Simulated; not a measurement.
Species: the rhodium ion Rh2+. Configuration: [Kr] 4d6 5p1 (not the ground configuration).

Calculated with a radial shooting solver on a logarithmic mesh with Libxc functionals: scalar-relativistic Kohn-Sham, PBE, spin-polarised, spherical densities, point nucleus; open shells are filled with parallel spins first (spin-orbit coupling, left out, can overturn this in heavy ions).

Energy parts (eV):
total: -130145.900
kinetic: 134791.437
electron-nucleus: -313013.786
Hartree: 51824.308
exchange-correlation: -3747.859

Orbitals (lengths in bohr, moments of r in powers of bohr; r(90%) holds 90 % of the orbital's charge):
orbital  occ.  eigenvalue (eV)      <r>   <1/r>  r(90%)
1s up       1        -23066.04  0.03263   47.05  0.0585
1s down     1        -23066.03  0.03263   47.05  0.0585
2s up       1        -3367.854   0.1419   10.65   0.219
2s down     1        -3367.155   0.1419   10.65   0.219
2p up       3        -3020.994   0.1237   10.32   0.201
2p down     3        -3020.457   0.1237   10.32   0.201
3s up       1        -624.3337   0.3906   3.711   0.576
3s down     1        -623.9688   0.3906   3.711   0.576
3p up       3        -510.3620   0.3905   3.534   0.588
3p down     3        -509.9436   0.3904   3.534   0.588
3d up       5        -328.2579   0.3704   3.307   0.588
3d down     5        -327.6106   0.3702   3.307   0.588
4s up       1        -110.5385   0.9746   1.407    1.41
4s down     1        -107.3966   0.9710   1.415    1.41
4p up       3         -78.1647    1.067   1.265    1.57
4p down     3         -74.8539    1.063   1.272    1.57
4d up       5         -31.8273    1.383  0.9586    2.15
4d down     1         -28.4347    1.395  0.9553    2.18
5s up       0         -22.8862    2.540  0.5089    3.67
5s down     0         -20.5669    2.588  0.4967    3.73
5p up       1         -16.3286    3.028  0.4227    4.41
5p down     0         -14.2872    3.086  0.4124    4.49
5d up       0          -8.5450    4.506  0.2844    6.56

The highest occupied level is 5p up at -16.329 eV. The configuration is held as typed, so some empty levels lie below it. Spin moment in Bohr magnetons: 5.

The calculation behind this took 0.24 s of wall time on one thread (processor not recorded).
